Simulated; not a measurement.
Computed order of ionisation of moscovium. At each step one electron was removed from each of the four highest sub-shells of the ion before, moves of one valence electron (up to charge 6) and the configuration listed by NIST were tried, and the lowest configuration was kept. Calculated with a radial shooting solver on a logarithmic mesh with Libxc functionals: scalar-relativistic Kohn-Sham, PBEsol, spin-polarised, spherical densities, finite nucleus; Fermi nuclear charge, rms radius of each element as measured or else 0.836 A^(1/3) + 0.57 fm. Open shells are filled with parallel spins first.

species  lowest configuration found  margin to the next tried (eV)  IE (eV)
Mc           [Rn] 5f14 6d10 7s2 7p3                         14.787    7.970
Mc+          [Rn] 5f14 6d10 7s2 7p2                         13.802   14.743
Mc2+         [Rn] 5f14 6d10 7s2 7p1                         15.186   21.998
Mc3+             [Rn] 5f14 6d10 7s2                         16.889   48.481
Mc4+             [Rn] 5f14 6d10 7s1                          5.848   60.237
Mc5+                 [Rn] 5f14 6d10                          6.310   79.776
Mc6+                  [Rn] 5f14 6d9                          7.580   94.778
Mc7+                  [Rn] 5f14 6d8                         68.136   110.22
Mc8+                  [Rn] 5f14 6d7                         69.500   126.03
Mc9+                  [Rn] 5f14 6d6                         70.931   142.15
Mc10+                 [Rn] 5f14 6d5                         72.430   163.83
Mc11+                 [Rn] 5f14 6d4                         68.680   181.27
Mc12+                 [Rn] 5f14 6d3                         70.711   198.99
Mc13+                 [Rn] 5f14 6d2                         72.870   216.97

Open shells are spherical and high-spin; term and fine-structure splittings are not resolved. Spin-orbit splitting is averaged out at the scalar-relativistic level.

Time and hardware: 15 timed runs behind this took 0.26 to 2.7 s of wall time each (median 0.28 s), on one thread (processor not recorded).
